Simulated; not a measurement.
`C[Si](C)(C)[Si](C)(C)[Si](C)(C)[Si](C)(C)[Si](C)(C)[Si](C)(C)C` with charge +1. Total charge 1; doublet. Geometry PBE-D4/def2-SVP, that of the neutral singlet.

Cartesian coordinates in Å:
```
C 4.123 -3.722 -1.180
Si 2.607 -2.844 -1.924
C 3.150 -1.152 -2.599
C 1.932 -3.901 -3.354
Si 0.977 -2.626 -0.233
C 0.349 -4.381 0.197
C 1.793 -1.881 1.324
Si -0.873 -1.339 -0.937
C -2.445 -1.983 -0.059
C -1.133 -1.582 -2.818
Si -0.679 0.982 -0.538
C 0.929 1.684 -1.292
C -2.156 1.778 -1.459
Si -0.733 1.611 1.742
C 1.044 1.729 2.433
C -1.737 0.396 2.821
Si -1.673 3.769 1.926
C -0.769 4.965 0.754
C -1.450 4.383 3.714
C -3.531 3.759 1.521
H 4.559 -3.133 -0.346
H 4.916 -3.865 -1.945
H 3.852 -4.722 -0.783
H 3.938 -1.275 -3.372
H 2.302 -0.607 -3.060
H 3.564 -0.509 -1.795
H 1.610 -4.900 -2.994
H 2.712 -4.056 -4.129
H 1.060 -3.418 -3.839
H 1.185 -5.033 0.527
H -0.130 -4.860 -0.682
H -0.401 -4.346 1.015
H 2.604 -2.543 1.694
H 1.059 -1.747 2.145
H 2.238 -0.890 1.100
H -3.337 -1.393 -0.356
H -2.632 -3.043 -0.329
H -2.350 -1.923 1.043
H -2.044 -1.049 -3.161
H -0.272 -1.194 -3.399
H -1.255 -2.657 -3.067
H 1.826 1.230 -0.823
H 0.981 1.489 -2.383
H 0.984 2.782 -1.138
H -3.125 1.432 -1.044
H -2.133 1.512 -2.537
H -2.130 2.885 -1.383
H 1.659 2.426 1.829
H 1.027 2.108 3.476
H 1.550 0.743 2.439
H -2.772 0.280 2.441
H -1.795 0.760 3.868
H -1.264 -0.608 2.836
H 0.318 4.992 0.973
H -0.891 4.665 -0.307
H -1.162 5.999 0.861
H -0.377 4.427 3.994
H -1.960 3.710 4.434
H -1.877 5.401 3.841
H -3.965 4.773 1.652
H -4.080 3.068 2.193
H -3.721 3.440 0.477
```

Single mean-field runs in def2-TZVP are fitted with def2-universal-jkfit.

(1) Estimate the α-spin orbital energies around the gap (eV) with PBE-D4/def2-TZVP, PBE0-D4/def2-TZVP.

Results:

(1) 
```
orbital  PBE-D4/def2-TZVP  PBE0-D4/def2-TZVP
 HOMO−5            -10.01             -11.28
 HOMO−4             -9.89             -11.11
 HOMO−3             -9.72             -10.99
 HOMO−2             -9.61             -10.82
 HOMO−1             -9.18             -10.33
   HOMO             -9.03             -10.09
   LUMO             -4.33              -3.67
 LUMO+1             -4.19              -3.50
 LUMO+2             -3.62              -2.84
 LUMO+3             -3.55              -2.78
 LUMO+4             -3.19              -2.44
 LUMO+5             -3.04              -2.23
 β HOMO             -8.93              -9.72
 β LUMO             -8.67              -8.48
```

Wall times with 62 atoms in the input: PBE-D4/def2-TZVP single point, 10 s; PBE0-D4/def2-TZVP single point, 11 s. They ran on one NVIDIA H100 GPU, with 2 threads of AMD EPYC 7R13. Launch command: `dft run in.yaml --threads 2 --pin off --events-out ev --progress --plain --max-ram 32768MiB --backend cuda --devices 0, --max-vram 18GiB`. Each time covers all that its run computed. The hosts and some GPUs were shared with other jobs. The program was a development build.
